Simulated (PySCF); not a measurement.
## Correlation energy of Fr⁶⁹⁺ (francium, charge +69)

[Ar], closed-shell 1S. Computed with PySCF 2.14 in an even-tempered Gaussian basis (17 s from 22 bohr⁻², ratio 2.5; 13 p from 29 bohr⁻², ratio 2.5; 4 d from 110 bohr⁻², ratio 2.7; 4 f from 170 bohr⁻², ratio 2.7), with the spin-free X2C one-electron Hamiltonian (Gaussian nucleus). Frozen: 1s2; 16 electrons correlated; the 20 highest virtual orbitals of each spin left out.

```csv
level,correlation energy (mhartree)
CCSD,-758.03
(T),-0.59
CCSD(T),-758.62
```

Diagnostics: T1 = 0.00012, D1 = 0.0003, largest double amplitude 0.011.

Cost of the coupled-cluster step: roughly 13 core-seconds, for 16 correlated electrons.

Iterations:

```
CC2 = 0
CCSD nocc = 8, nmo = 83
frozen orbitals [0, 84, 85, 86, 87, 88, 89, 90, 91, 92, 93, 94, 95, 96, 97, 98, 99, 100, 101, 102, 103]
max_cycle = 100
direct = 0
conv_tol = 1e-08
conv_tol_normt = 1e-06
diis_space = 8
diis_start_cycle = 0
Init t2, MP2 energy = -18702.5701972304  E_corr(MP2) -0.749929339732782
Init E_corr(CCSD) = -0.749929339732777
cycle = 1  E_corr(CCSD) = -0.75712782690558  dE = -0.00719848717  norm(t1,t2) = 0.00209492
cycle = 2  E_corr(CCSD) = -0.75794915599491  dE = -0.000821329089  norm(t1,t2) = 0.000223879
cycle = 3  E_corr(CCSD) = -0.75802675981063  dE = -7.76038157e-05  norm(t1,t2) = 2.5011e-05
cycle = 4  E_corr(CCSD) = -0.758026010563973  dE = 7.49246657e-07  norm(t1,t2) = 4.27467e-07
cycle = 5  E_corr(CCSD) = -0.758025992216517  dE = 1.83474567e-08  norm(t1,t2) = 7.56678e-09
cycle = 6  E_corr(CCSD) = -0.758025986944866  dE = 5.271651e-09  norm(t1,t2) = 3.60216e-09
CCSD converged
E(CCSD) = -18702.57829387757  E_corr = -0.7580259869448658
CCSD(T) correction = -0.000589121262817413
```

At this charge the one-electron X2C treatment keeps the bare 1/r₁₂, with no two-electron picture change or Breit term. The effect here is smaller than on the frozen 1s shell; and a scalar Hamiltonian misses the large spin-orbit splitting of the p shells, which matters for ns² → np² pairs.
